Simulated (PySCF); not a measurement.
Br4Sn (SMILES [Br][Sn]([Br])([Br])[Br]), singlet, geometry from GFN2-xTB (such geometries of metal compounds can be far from the true shape) (core potentials on Br, Sn).

Input for PySCF:
```python
from pyscf import gto, scf

mol = gto.Mole()
mol.atom = '''
    Br   -0.91186099    2.25519566   -0.77092607
    Sn   -0.00000000    0.00000000    0.00000000
    Br   -1.75646102   -1.80817005   -0.39634669
    Br    0.55773232    0.11338300    2.48752968
    Br    2.11058968   -0.56040861   -1.32025692
'''
mol.basis = 'lanl2dz'
mol.ecp = {'Br': 'lanl2dz', 'Sn': 'lanl2dz'}
mol.verbose = 4
mol.build()

mf = scf.RHF(mol)
mf = mf.density_fit(auxbasis='def2-universal-jkfit')
mf.kernel()
```

Q: What does this run give for the number of basis functions, HOMO energy, dipole moment, total energy, nuclear repulsion energy, HOMO-LUMO gap?

A: 
```json
{
 "number_of_basis_functions": "40",
 "HOMO energy": "-12.21 eV",
 "dipole_moment": "0.00 D",
 "total_energy": "-55.112874 Ha",
 "nuclear_repulsion_energy": "60.5608 Eh",
 "HOMO-LUMO gap": "10.31 eV"
}
```
